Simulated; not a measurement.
Someone proposes this structure and relaxes it. WF6 (intended: SMILES [F][W]([F])([F])([F])([F])[F]), bond W1-F7 stretched by 1.4 A.

```xyz
7

W     -0.1251     0.0859    -0.1309
F      0.9954    -0.3747    -1.5102
F     -1.2450     0.5445     1.2486
F     -1.2815     0.8745    -1.3201
F     -1.0141    -1.5083    -0.3203
F      0.7622     1.6803     0.0637
F      1.9079    -1.3022     1.9692
```
Charge 0, spin multiplicity 1.

Task: Describe the outcome of relaxing it with B3LYP (VWN5)-D3(BJ)/def2-TZVP with def2 ECPs, restricted.

Result: After 8 energy evaluations the energy has fallen by 5.12 eV and the intended bonds are there. Against the start: Newly counted as bonds: W1–F7 (3.24 → 1.85 Å). The end point (Oh): minimum.

Final geometry:
```xyz
7

W      0.0000     0.0000     0.0001
F      1.1245    -0.4599    -1.3900
F     -1.1247     0.4600     1.3899
F     -1.1590     0.7909    -1.1996
F     -0.8945    -1.6034    -0.1930
F      0.8943     1.6034     0.1931
F      1.1592    -0.7911     1.1996
```

Spin–orbit coupling is left out, which matters for heavy atoms. Bonds are judged by distance (1.2 times the sum of covalent radii, 1.32 for bridging hydrogen, 1.5 where pieces are held stiffly; atoms across a flat four-ring of two O, N, S or halogen bridges, and doubly bridged s-block atoms, are not joined).
